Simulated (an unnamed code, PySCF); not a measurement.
H4F3NSi2, singlet, geometry from GFN2-xTB, with bond 4-1 at 1.8 times its length. Base run: PySCF with CASSCF(2,3)/STO-3G.

Here is a job for PySCF.
```python
from pyscf import gto, scf, mcscf
import numpy

mol = gto.Mole()
mol.atom = '''
    Si    0.702406    0.129375    0.061010
    F     1.208007   -0.524780    1.427851
    F     0.891840    1.680939    0.390513
    F     2.932261   -0.367116   -1.674326
    Si   -1.340839   -0.532804   -0.724244
    N    -2.665720   -0.228375    0.326878
    H    -1.658305    0.195746   -1.956182
    H    -1.345836   -1.984175   -0.930977
    H    -2.777614   -0.765919    1.171215
    H    -2.989692    0.713624    0.475394
'''
mol.basis = 'sto-3g'
mol.charge = 0
mol.spin = 0
mol.verbose = 3
mol.build()

mf = scf.RHF(mol)
mf.kernel()
mc = mcscf.CASSCF(mf, 3, 2)
mc.fix_spin_(ss=0.0)
mc.kernel()
occ = numpy.linalg.eigvalsh(mc.fcisolver.make_rdm1(mc.ci, mc.ncas, mc.nelecas))[::-1]
ss = mc.fcisolver.spin_square(mc.ci, mc.ncas, mc.nelecas)[0]
print('natural occupations', occ.round(4), ' <S^2>', round(ss, 4))
```

Programs used: unnamed code, PySCF; a row that names a program was run with it.

The base run was repeated with changes; each row names its change, and settings that it needs were set with it.

```csv
change,ΔE vs base (kcal/mol),natural occupations,<S^2> of the state
base,0.000,1.33 0.67 0.00,0.00
"code = unnamed; correction = SC-NEVPT2, all electrons",-88.5,-,-
"active space = 4 electrons, 5 orbitals",-6.99,1.98 1.33 0.67 0.02 0.00,0.00
solver = newton,0.000,1.33 0.67 0.00,0.00
correction = SC-NEVPT2,-88.5,1.33 0.67 0.00,0.00
state_average = 2 states,4.91,-,-
"active space = 8 electrons, 7 orbitals",-21.70,1.99 1.99 1.97 1.33 0.68 0.03 0.02,0.00
orbitals = fixed (CASCI); correction = SC-NEVPT2,?,1.35 0.65 0.00,0.00
orbitals = fixed (CASCI),?,1.35 0.65 0.00,0.00
start = MP2 natural orbitals,0.000,1.33 0.67 0.00,0.00
"active space = 4 electrons, 4 orbitals",?,?,0.00
```

Task: Complete the blanks.

Result: 
- orbitals = fixed (CASCI); correction = SC-NEVPT2, ΔE vs base (kcal/mol): -90.3
- orbitals = fixed (CASCI), ΔE vs base (kcal/mol): 8.64
- active space = 4 electrons, 4 orbitals, ΔE vs base (kcal/mol): -5.60
- active space = 4 electrons, 4 orbitals, natural occupations: 1.98 1.33 0.67 0.02

Active orbitals are taken around the Fermi level unless the row says otherwise; CASSCF can end in different local minima, and two programs can end on different orbitals. State-averaged rows give the lowest state.

The unnamed code warned in this series: the state or the total is in doubt.
